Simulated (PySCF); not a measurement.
# Pa⁸³⁺: ionisation energy

Pa⁸³⁺ [He] 2s2 2p4 (3P) → Pa⁸⁴⁺ [He] 2s2 2p3 (4S), as a difference of total energies. All numbers are calculated (PySCF 2.14, scalar relativity by spin-free X2C-1e, in an even-tempered Gaussian basis (18 s from 68 bohr⁻², ratio 2.2; 13 p from 88 bohr⁻², ratio 2.2; 5 d from 340 bohr⁻², ratio 2.4; 5 f from 510 bohr⁻², ratio 2.4; 4 g from 760 bohr⁻², ratio 2.4)). Correlated levels: nothing frozen; virtual orbitals above 40 to 60 times the deepest correlated orbital energy dropped. The calculations carry no spin-orbit coupling.

```
                 method  ionisation energy (eV)
                    UHF                 26612.4
                    LDA                 26600.2
                    PBE                 26616.4
                   PBE0                 26615.8
                 r2SCAN                 26620.6
                 M06-2X                 26610.6
                   BLYP                 26618.5
    MP2 (all electrons)                 26614.3
SCS-MP2 (all electrons)                 26614.5
```

Spin-orbit coupling is strong in these open shells (close to jj coupling). The scalar numbers leave it out and a first-order estimate fails, so it can dominate the gap to the real levels.

For this ion Breit and QED terms and the two-electron picture change, all absent here, outweigh the differences among the correlated methods.

For comparison: 25540 ± 190 eV (theoretical estimate listed by NIST; NIST Atomic Spectra Database, ionization energies).
